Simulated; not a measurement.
Values are calculated unless marked as measured or tabulated.
Problem. The mean radii <r> (bohr) of the occupied orbitals of an atom or ion are listed with their occupations. Level of theory: non-relativistic Kohn-Sham, LDA (Slater exchange, Perdew-Wang correlation), spin-unpolarised, spherical densities, point nucleus (a radial shooting solver on a logarithmic mesh with Libxc functionals).

orbital  occ.      <r>
1s          2  0.01497
2s          2  0.06241
2p          6  0.05256
3s          2   0.1528
3p          6   0.1444
3d         10   0.1247
4s          2   0.3025
4p          6   0.2979
4d         10   0.2855
4f          2   0.2577

Name the element and its charge.

Solution. Z = 101, mendelevium, charge +53: Md53+ in [Kr] 4d10 4f2. The 1s radius gives Z: for a bare nucleus <r> = 1.5/Z, 0.01485 bohr for Z = 101, and screening makes it slightly larger (0.01497 here). The occupations add up to 48, and the charge is Z minus that.

Run time: the run behind this took 0.08 s of wall time on one thread (processor not recorded).
